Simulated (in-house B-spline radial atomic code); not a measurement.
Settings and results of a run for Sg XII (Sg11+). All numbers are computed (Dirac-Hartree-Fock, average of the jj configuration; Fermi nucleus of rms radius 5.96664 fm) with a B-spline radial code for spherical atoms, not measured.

In the input, a minus or plus after the letter marks the j = l - 1/2 or j = l + 1/2 subshell.

Command:
```bash
python run_scf.py task.json out
```
Settings (nuclear radius in fm, mass in u):
```
Z                106
configuration    1s2 2s2 2p6 3s2 3p6 3d10 4s2 4p6 4d10 4f14 5s2 5p6 5d10 5f-6 5f+3 6s2 6p6
hamiltonian      dirac
method           hf
spin_polarised   False
nucleus          fermi
rms_radius       5.96664
atomic_mass      269.12849
speed_of_light   137.035999084
```

Output (hartree, bohr):
```
 radial grid: 65 intervals, B-splines of order 8, outer radius 16.4103 bohr

 iter        energy (Eh)    residual
    1      -40636.097736    3.21e+00
    2      -40678.527719    8.90e-01
    3      -40688.418492    2.69e-01
    4      -40689.199137    9.32e-02
    5      -40689.276626    2.80e-02
    6      -40689.286489    8.35e-03
    7      -40689.287588    4.94e-04
    8      -40689.287591    8.21e-05
    9      -40689.287591    1.82e-06
   10      -40689.287591    3.09e-07

 total energy                    -40689.28759
 kinetic                           54848.5796
 electron-nucleus                -109022.7984
 electron-electron                 13484.9312

 first-order corrections (not in the total)
   Gaunt                            71.4730
   retardation                      -7.3561
   frequency dependence             -1.9877
   self-energy                      65.1021
   Uehling                         -20.7950
   Wichmann-Kroll                    1.2681
   recoil                            0.0428

 orbital      occ     eigenvalue          <r>       <r^2>       <1/r>       r_max    small
 1s1/2      2.000     -6111.2546    0.0108775 0.000170399      162.55    0.006084  1.79e-01
 2s1/2      2.000     -1223.3722    0.0446911  0.00244497     42.6781     0.03843  4.35e-02
 2p1/2      2.000     -1185.8982    0.0352899   0.0016183     42.8589     0.02602  4.39e-02
 2p3/2      4.000      -892.7776    0.0475937  0.00276698     26.9001     0.03694  3.45e-02
 3s1/2      2.000      -331.6915      0.11751   0.0159895     15.1741      0.1097  1.52e-02
 3p1/2      2.000      -314.2935     0.109356   0.0141234      15.123      0.1005  1.52e-02
 3p3/2      4.000      -243.7385     0.131211   0.0200761     10.8926      0.1217  1.25e-02
 3d3/2      4.000      -217.1346     0.112363   0.0148346     10.7712     0.09263  1.23e-02
 3d5/2      6.000      -204.3003     0.118478   0.0163662     10.0671     0.09799  1.17e-02
 4s1/2      2.000       -98.8627     0.252624    0.072238     6.47794      0.2431  5.81e-03
 4p1/2      2.000       -90.5826     0.248912   0.0707341     6.37967      0.2379  5.72e-03
 4p3/2      4.000       -70.7105     0.288605   0.0947116     4.96965      0.2767  4.72e-03
 4d3/2      4.000       -57.8344     0.281152   0.0910798     4.79151      0.2631  4.47e-03
 4d5/2      6.000       -54.4124     0.292178   0.0981108     4.54175      0.2737  4.24e-03
 4f5/2      6.000       -37.5228     0.272622   0.0859219     4.30976      0.2259  3.87e-03
 4f7/2      8.000       -36.4817     0.278306   0.0894024     4.21017      0.2307  3.77e-03
 5s1/2      2.000       -30.2197     0.507259    0.287615     2.95242      0.4893  2.08e-03
 5p1/2      2.000       -26.6306     0.519318    0.302788     2.84189      0.4968  1.97e-03
 5p3/2      4.000       -21.0752     0.595566    0.397591     2.32176      0.5693  1.60e-03
 5d3/2      4.000       -15.8015     0.637199    0.459185     2.11466      0.5946  1.37e-03
 5d5/2      6.000       -14.7063     0.660316     0.49263     2.01919      0.6157  1.29e-03
 5f5/2      6.000        -8.5578     0.766868    0.676226     1.67712      0.6743  9.34e-04
 5f7/2      3.000        -8.3204     0.782224    0.703774     1.64194      0.6869  9.05e-04
 6s1/2      2.000       -10.3506      1.01629     1.14637     1.36594      0.9714  6.55e-04
 6p1/2      2.000        -8.9309      1.06882     1.27105     1.29147       1.017  6.04e-04
 6p3/2      4.000        -7.5202      1.22761     1.67076     1.07402        1.17  4.66e-04
```


For the Dirac Hamiltonian the kinetic term is c α·p + (β - 1)c².

Run time: the calculation behind this took 1.8 s (wall time) on one thread (processor not recorded).
